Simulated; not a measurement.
A set of 12 reactions (silylene extrusion), with CCSD(T)/CBS values in kJ/mol:

```
                                            reaction     ΔE
 `F[SiH](Cl)C#[C][GeH3]` → `F[Si]Cl` + `C#[C][GeH3]`  187.6
            `C=COC(=O)[SiH3]` → `C=COC=O` + `[SiH2]`  232.4
                      `O[SiH](O)O` → `OO` + `O[SiH]`  763.3
        `O[SiH](Cl)[GeH3]` → `[Cl][GeH3]` + `O[SiH]`  235.8
          `B[SiH2][SiH](C)F` → `B[SiH2]C` + `F[SiH]`  217.1
`F[SiH](Cl)C#[C][GeH3]` → `FC#[C][GeH3]` + `[SiH]Cl`  517.6
                  `NBOC[SiH2]F` → `NBOCF` + `[SiH2]`  400.5
           `O/C(=C\F)[SiH2]F` → `O/C=C\F` + `F[SiH]`  207.0
                  `C[Si](C)(O)Cl` → `CC` + `O[Si]Cl`  201.5
           `C[SiH](F)[SiH2]F` → `C[Si]F` + `F[SiH3]`  176.5
        `N[SiH2]C(F)[TeH]` → `[SiH2]` + `NC(F)[TeH]`  332.0
                    `CS[SiH](O)F` → `OF` + `CS[SiH]`  835.4
```

Gas-phase electronic energies from the program, PBE0-D4/def2-TZVP geometries. CCSD(T)/CBS adds triple-zeta CCSD(T) − MP2 to the extrapolated MP2 energy (def2 sets, frozen cores). This one scheme is used for every species. Double bonds are as drawn, so ΔE can hold a change between cis and trans. Functionals use def2-TZVPP. B3LYP here is the variant with VWN-RPA as its local correlation; programs differ in this. Elements past krypton have def2 core potentials. For Ge, Te outer-core shells are correlated without core-valence functions, which leaves a few kJ/mol of doubt a bond. Scalar relativity is left out up to krypton. Each species was taken in one conformer, which may not be the lowest.

**Question.** Give the mean, mean absolute and largest difference (level minus CCSD(T)/CBS, kJ/mol) for: PBE-D4, r2SCAN-D4, PBE0-D4, ωB97X-V, ωB97M-V, PBE, PBE0, B3LYP, HF/def2-TZVPP, MP2/def2-TZVPP, CCSD/def2-TZVPP, MP2/def2-QZVPP, MP2/CBS(def2), CCSD/CBS(def2). (Best estimate.)

**Answer.** Computed: 
| level | mean | mean absolute | largest |
| --- | --- | --- | --- |
| PBE-D4 | -15.8 | 20.9 | -64.7 |
| r2SCAN-D4 | 12.1 | 13.5 | 26.7 |
| PBE0-D4 | 0.9 | 11.9 | -22.9 |
| ωB97X-V | 1.4 | 7.0 | -12.0 |
| ωB97M-V | -12.4 | 12.4 | -22.3 |
| PBE | -24.6 | 25.3 | -71.5 |
| PBE0 | -6.8 | 12.0 | -28.8 |
| B3LYP | -27.4 | 27.4 | -41.6 |
| HF/def2-TZVPP | -11.6 | 20.4 | 30.7 |
| MP2/def2-TZVPP | 13.8 | 13.8 | 29.7 |
| CCSD/def2-TZVPP | -10.4 | 10.4 | -16.9 |
| MP2/def2-QZVPP | 19.5 | 19.5 | 40.5 |
| MP2/CBS(def2) | 23.0 | 23.0 | 45.2 |
| CCSD/CBS(def2) | -1.2 | 3.8 | 9.9 |

The largest T1 diagnostic in the set is 0.016, for `O[SiH]` (customary mark 0.02).

CCSD(T)/CBS is a level of theory with its own doubt, and the functionals carry their triple-zeta basis error, so these figures describe this set and don't rank the functionals.

Wall times of runs on species here (3 to 13 atoms): PBE-D4/def2-TZVPP single point (31 runs), 0.3 to 6.5 s each on 2 to 4 threads, plus one NVIDIA H100 GPU for one of the runs; wB97X-V/def2-TZVPP single point (31 runs), 0.7 to 20 s each on 2 to 4 threads, plus one NVIDIA H100 GPU for one of the runs; MP2/def2-QZVPP single point (20 runs), 4.2 to 32 s each on 2 to 4 threads, plus one NVIDIA H100 GPU for 3 of the runs; PBE0-D4/def2-TZVP vibrational analysis (24 runs), 0.9 s to 2.6 min each on 2 to 4 threads, plus one NVIDIA H100 GPU for one of the runs. They ran on various AMD EPYC, Arm Neoverse and Intel Xeon processors (where recorded). Some hosts and some GPUs were shared with other jobs. The program was a development build.
